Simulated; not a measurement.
Results of a calculation; reference values are marked as such.
Problem. These are the eigenvalues of the occupied orbitals of an atom or ion with whole-number occupations (hartree). Code: a radial shooting solver on a logarithmic mesh with Libxc functionals. Model: Dirac Kohn-Sham, PBE, spin-unpolarised, spherical densities, finite nucleus; Fermi nuclear charge, rms radius of each element as measured or else 0.836 A^(1/3) + 0.57 fm.

orbital  eigenvalue
1s1/2     -5356.720
2s1/2     -1037.791
2p1/2     -1005.705
2p3/2     -779.3922
3s1/2     -269.4244
3p1/2     -254.3478
3p3/2     -200.9436
3d3/2     -177.2135
3d5/2     -167.0334
4s1/2     -72.12304
4p1/2     -65.05041
4p3/2     -50.48883
4d3/2     -39.33094
4d5/2     -36.76068
4f5/2     -22.05701
4f7/2     -21.33876
5s1/2     -16.57471
5p1/2     -13.62678
5p3/2      -9.82554
5d3/2      -5.51172
5d5/2      -4.95171
6s1/2      -2.25312
6p1/2      -1.37597
6p3/2      -0.80631
5f5/2      -0.23785
5f7/2      -0.15924
7s1/2      -0.15049

Which element is it, and in what charge state? The configuration may be excited. Open shells, if any, are shared by 2j + 1.

Solution. Z = 101, mendelevium, charge 0: Md in [Rn] 5f13 7s2. The list shows which subshells hold electrons but not how many an open one holds; the 1s level, -5356.7 hartree, gives Z - s = 103.5 by -(Z - s)^2/2, which with screening and relativity narrows Z to a few neighbours, and the depths of the outer levels then fix element, charge and occupations together.

The run behind this took 0.21 s on one thread (processor not recorded).
